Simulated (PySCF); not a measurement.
Molecule: `Cc1cccnc1`, C$_{6}$H$_{7}$N.

Structure with atom numbers: `[CH3:1][c:2]1[cH:3][cH:4][cH:5][n:6][cH:7]1`. Hydrogens are named by the atom that carries them.

Geometry PBE0-D3(BJ)/def2-SVP throughout; GIAO in PySCF 2.14.0 with density-fitted response routines, gas phase, one conformer, non-relativistic; equivalent atoms averaged; functional PBE0.

For orientation, def2-TZVP gives these shifts δ (against TMS at the same level): C7 156.3, C5 152.5, C3 141.0, C2 138.6, C1 20.0, H(C5) 8.70, H(C7) 8.77, H(C3) 7.59, H(C1) 2.32 ppm.

A run gave: C7 145.7, C5 142.3, C3 130.5, C2 129.5, C1 21.1, H(C5) 8.82, H(C7) 8.86, H(C3) 7.43, H(C1) 2.42 ppm (shifts δ (against TMS at the same level)).

Question: Which basis set was used in that run?
A. pcSseg-1
B. 6-311+G(2d,p)
C. pcSseg-0
D. 6-31G
E. 6-31G*

Answer: D. C2 tells them apart best: 6-31G gives 129.5, pcSseg-0 gives 139.6, 6-31G* gives 126.5, 6-311+G(2d,p) gives 136.7, pcSseg-1 gives 137.2 ppm.

Cost: 6 timed runs behind this (inputs of 14 atoms) took 5.2 to 30 s of wall time each (median 15 s), on one thread of Arm Neoverse V1 (where recorded). Some hosts were shared, so the times are rough.
